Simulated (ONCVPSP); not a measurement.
# Pseudopotential generation for copper: ONCV, LDA (Perdew-Wang 92), fully relativistic.

- Element: Cu (Z = 29)
- Generator: ONCVPSP 4.0.1
- Type: optimised norm-conserving Vanderbilt (ONCV)
- Functional: LDA (Perdew-Wang 92)
- Relativity: fully relativistic
- Frozen core: [Ar]
- Valence charge: 11
- Reference configuration: 3d10 4s1
- Partial waves: 4s: rc 2.10 bohr, ncon 4, nbas 9, qcut 3.5 1/bohr, 3 projectors, debl 1.4 Ha; p scattering state at 0.03 Ha: rc 1.55 bohr, ncon 4, nbas 7, qcut 5.4 1/bohr, 1 projector; 3d: rc 0.90 bohr, ncon 4, nbas 8, qcut 14.7 1/bohr, 2 projectors, debl 2.7 Ha
- Local potential: polynomial inside 0.65 bohr (lpopt 5, dvloc0 0 Ha)
- Core correction: none

Open shells are filled in proportion to 2j + 1.

(1) Does this generation succeed?

## Answers

(1) No. ONCVPSP 4.0.1 stopped with "optimize: ERROR ps0norm > uunorm, code will stop": the continuity conditions at rc already need more norm inside rc than the all-electron wave has, so norm conservation cannot be met. It happened in the p channel.

The ONCVPSP run behind this lasted 1.1 s of wall time on one thread (processor not recorded).
